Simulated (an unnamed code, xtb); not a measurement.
One start, two levels: [pentafluorosilicate]− (intended: SMILES F[Si-](F)(F)(F)F), every atom displaced at random, sigma 0.20 A.

```xyz
6

F      1.0682    -1.3843    -0.0324
Si     0.0627    -0.2182    -0.1291
F     -0.0285    -0.1334    -1.9634
F      0.6940     0.3586     1.8554
F     -1.5002    -0.4753     0.3145
F     -0.2961     1.8526    -0.0451
```
Charge -1, spin multiplicity 1.

With GFN2-xTB (xtb 6.7.1) the first stationary point (minimum) lies 65.9 kcal/mol below the start; the intended bonds are there; point group D3h.

Q: What does B3LYP (VWN5)/def2-TZVPD, restricted (unnamed code) give from the same start?

A: The same connectivity: the first stationary point (minimum) lies 80.7 kcal/mol below the start; the intended bonds are there; point group D3h.
Distances (Å): F1–Si2 1.635, Si2–F3 1.678, Si2–F4 1.678, Si2–F5 1.634, Si2–F6 1.635; angles (°): F1–Si2–F3 90.0, F1–Si2–F4 90.0, F1–Si2–F5 119.9, F1–Si2–F6 120.1, F3–Si2–F4 179.9, F3–Si2–F5 90.0, F3–Si2–F6 90.0, F4–Si2–F5 90.0, F4–Si2–F6 90.0, F5–Si2–F6 120.0.  Bonds are judged by distance (1.2 times the sum of covalent radii, 1.32 for bridging hydrogen, 1.5 where pieces are held stiffly; atoms across a flat four-ring of two O, N, S or halogen bridges, and doubly bridged s-block atoms, are not joined).
